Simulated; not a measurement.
Results at the PBE0-D4/def2-TZVP geometry: size of the dipole moment (B3LYP/def2-TZVPP) 3.06 D; HOMO energy (ωB97M-V/def2-TZVPP) -10.20 eV; size of the dipole moment (ωB97M-V/def2-TZVPP) 3.07 D.

**Question.** Which molecule gave them?
A. `CC(C)C(C)O`
B. `CB[SiH2]BC`
C. `B/C=C(/B)CF`
D. `[F][Ga]([Br])[SnH3]`

**Answer.** D. The others give `CB[SiH2]BC`: 0.70, -9.37, 0.72; `B/C=C(/B)CF`: 1.49, -9.82, 1.58; `CC(C)C(C)O`: 1.46, -10.19, 1.48.

B3LYP here is the variant with VWN-RPA as its local correlation; programs differ in this.

Wall time of a run on species here: PBE0-D4/def2-TZVP vibrational analysis, 2.6 min. It ran on 4 threads of Arm Neoverse V2. Shared host; development build.
